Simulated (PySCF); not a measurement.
# C5H5BrCuN: core ionisation energies

Compound: Cu(py)Br, C5H5BrCuN (singlet state).
Structure used (PBE0-D3(BJ)/def2-SVP), in Å, numbered top down from 1:
```xyz
13
C5H5BrCuN angstrom
Cu    -0.1911    0.1902   -2.7817
N     -0.0570    0.0569   -0.8762
C      0.7712   -0.8333   -0.3081
C      0.8954   -0.9615    1.0694
C      0.1330   -0.1367    1.8926
C     -0.7263    0.7871    1.3030
C     -0.7917    0.8519   -0.0830
H      1.3512   -1.4615   -0.9884
H      1.5830   -1.7008    1.4836
H      0.2078   -0.2130    2.9798
H     -1.3439    1.4553    1.9053
H     -1.4528    1.5624   -0.5847
Br    -0.3481    0.3508   -4.9894
```

The calculation used delta-SCF UKS SCAN, pcX-2 on the ionised atom (unc-x2c-TZVPall on a metal), pcseg-1 elsewhere, spin-free X2C in PySCF. Binding energies are ΔSCF values: E(core-ionised, relaxed orbitals) − E(ground state) at a fixed geometry, referred to the vacuum level.

Problem. What binding energy does each computed site have?

Solution. 
```json
{"atom(s)": "Cu1", "environment": "copper bonded to Br and N", "level": "Cu 2p3/2", "binding energy (eV)": "937.41", "2p1/2 (eV)": "958.08", "count": "1"}
```

Problem. Which photon wavelength matches the Cu 2p3/2 of Cu1 threshold?

Solution. λ = hc/E = 12398.42 eV Å / 937.41 eV = 13.226 Å.

Not every level is listed. For 2p shells one spin-free hole was relaxed; a mean-field spin–orbit operator and the ground-state splitting of the three 2p orbitals were then diagonalised within the shell. The shell's mean is (2 × 2p3/2 + 2p1/2)/3, and the degeneracies 2j + 1 give areas of 2:1. 2p1/2 minus 2p3/2 (ligand field included): Cu 20.67 eV. Satellites of the metal's 2p lines aren't described. No level of bromine, carbon or nitrogen is listed. Geometry: PBE0-D3(BJ)/def2-SVP; no solvent, vibrations or thermal averaging. Metal 2p energies of this one-determinant scheme are less reliable than its 1s energies.

Hardware: an Intel Xeon at 2.50 GHz with one thread, no GPU, shared host with 64 logical CPUs at a one-minute load of 59. Cost: 3.8 min of wall time, 0.94 GiB resident at most.
